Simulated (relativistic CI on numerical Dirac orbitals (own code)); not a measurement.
# Hyperfine structure of Th⁷²⁺, mass number 229

Calculated at this level of theory: Dirac-Coulomb-Breit CI, orbitals from a KLI potential per configuration, model QED (radiative potential, 1s self-energy scaled to tabulated hydrogen-like ionisation energies), unscaled Slater integrals (own radial code, finite nucleus).

CI space (outside the closed core [Ne]): 3s²3p⁶, 3s²3p⁵3d, 3s3p⁶3d, 3s²3p⁵4s, 3s²3p⁵4p, 3s²3p⁵4d, 3s²3p⁵4f, 3s3p⁶4s, 3p⁶3d², 3p⁵3d³, 3p⁵3d²4s, 3p⁵3d²4p, 3p⁵3d²4d, 3p⁵3d²4f, 3p⁶3d4s, 3p⁵3d4s², 3p⁵3d4s4p, 3p⁵3d4s4d, 3p⁵3d4s4f. Double excitations out of closed p, d and f shells are left out; levels of such configurations are missing from the list, as are those of other unlisted configurations, and high levels can miss mixing partners.

Nuclear spin I = 5/2, μ = 0.46 μN, Q = 3.11 b (tables of Stone and Pyykkö). The electronic factors are computed for point nuclear moments, without core polarisation or the Bohr-Weisskopf and QED corrections.

```json
{"Level": "3s²3p⁵3d ³P°1", "E (eV)": "322.85", "A (GHz)": "57.42", "B (GHz)": "864"}
{"Level": "3s²3p⁵3d ³F°3", "E (eV)": "325.70", "A (GHz)": "59.57", "B (GHz)": "-2280"}
{"Level": "3s²3p⁵3d ³D°2", "E (eV)": "331.64", "A (GHz)": "59.66", "B (GHz)": "-66.6"}
{"Level": "3s²3p⁵3d ³F°4", "E (eV)": "510.79", "A (GHz)": "38.95", "B (GHz)": "-2220"}
{"Level": "3s²3p⁵3d ³D°3", "E (eV)": "532.53", "A (GHz)": "33.88", "B (GHz)": "995"}
{"Level": "3s²3p⁵3d ¹P°1", "E (eV)": "570.69", "A (GHz)": "-28.53", "B (GHz)": "-62.5"}
{"Level": "3s²3p⁵3d ³F°2", "E (eV)": "1224.96", "A (GHz)": "289.4", "B (GHz)": "569"}
{"Level": "3s3p⁶3d ³D1", "E (eV)": "1527.96", "A (GHz)": "-696.6", "B (GHz)": "254"}
```

Levels with J = 0, under 50 % of one LS term, or S terms without an open s electron are left out. Small factors come from cancelling terms and can be off by tens of per cent or more.

At this charge energies of transitions that change n are usually good to better than 1 %, and those within a shell (Δn = 0) to a few per cent.

Q: Give the hyperfine levels of 3s²3p⁵3d ³F°2 relative to its centre of gravity.

A: With K = F(F + 1) − I(I + 1) − J(J + 1), E = AK/2 + B[¾K(K + 1) − I(I + 1)J(J + 1)]/[2I(2I − 1)J(2J − 1)]: F = 1/2: -1627, F = 3/2: -1449, F = 5/2: -1010, F = 7/2: -97.11, F = 9/2: 1589 GHz.

LS names give the leading component of a level, which can be under half, so a name can repeat, a term be missing and a line seem to break the LS rules.

The run behind this needed 2.5 s on one thread of Arm Neoverse N1. The host was shared, so the time is rough.
